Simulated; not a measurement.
Two isomers of CH4O2SSi: A = `O[Si]1(S)CO1`, B = `O=C(S)O[SiH3]`.

Isolated molecules relaxed with PBE0-D4/def2-TZVP; ΔE leaves out vibrations. CCSD(T)/CBS adds triple-zeta CCSD(T) − MP2 to the extrapolated MP2 energy (def2 sets, frozen cores). Functionals use def2-TZVPP. B3LYP here is the variant with VWN-RPA as its local correlation; programs differ in this. One conformer a species, not always the lowest.

A:

Z-matrix (Å, degrees):
```
Si
S 1 2.100
C 1 1.796 2 126.1
O 1 1.625 2 103.9 3 -158.3
O 1 1.638 2 120.7 3 63.2
H 2 1.344 1 92.0 3 -23.7
H 3 1.088 1 123.2 2 6.4
H 3 1.089 1 123.1 2 -159.5
H 4 0.959 1 117.5 2 -171.1
```

B:

```xyz
9

O    -0.702    0.806   -1.445
C     0.283    0.214   -1.102
S     1.624   -0.089   -2.205
O     0.470   -0.270    0.126
Si   -0.787   -0.012    1.242
H     2.387   -0.746   -1.318
H    -0.988    1.436    1.457
H    -0.262   -0.661    2.464
H    -2.023   -0.679    0.780
```

(1) Which isomer does CCSD(T)/CBS put lower? Give the gap. (An estimate is asked.)

(2) Give E(B) − E(A) in kJ/mol with B3LYP-D4, MP2/def2-TZVPP, ωB97M-V, HF/def2-TZVPP, CCSD(T)/def2-TZVPP, B3LYP, B2PLYP. (An estimate is asked.)

Largest T1 diagnostic: 0.015.

## Answers

(1) The program gave: A, by 96.1 kJ/mol.

(2) The calculation gave: B3LYP-D4 71.2, MP2/def2-TZVPP 96.7, ωB97M-V 88.0, HF/def2-TZVPP 55.3, CCSD(T)/def2-TZVPP 85.4, B3LYP 69.8, B2PLYP 77.9. None reverses the order clearly.

In def2-TZVPP, CCSD(T) changes the Hartree–Fock value by +30.1 kJ/mol (the triples alone add −1.9 kJ/mol) and MP2 changes it by +41.4 kJ/mol. From PBE to PBE0 (25 % exact exchange), in def2-TZVPP and without D4, E(B) − E(A) moves by +10.0 kJ/mol.

Wall-clock times of runs on species here (9 atoms): PBE0-D4/def2-TZVPP single point (2 runs), 2.4 to 3.2 s each; B3LYP-D4/def2-TZVPP single point (2 runs), 3.5 to 5.5 s each; B97M-V/def2-TZVPP single point, 6.5 s; PBE0-D4/def2-TZVP relaxation (2 runs), 23 to 48 s each; PBE0-D4/def2-TZVP vibrational analysis, 92 s; CCSD(T)/def2-TZVPP single point (2 runs), 89 s to 1.9 min each. They ran on 4 threads of AMD EPYC 7R43 or Arm Neoverse V2. The hosts were shared with other jobs. The program was a development build.
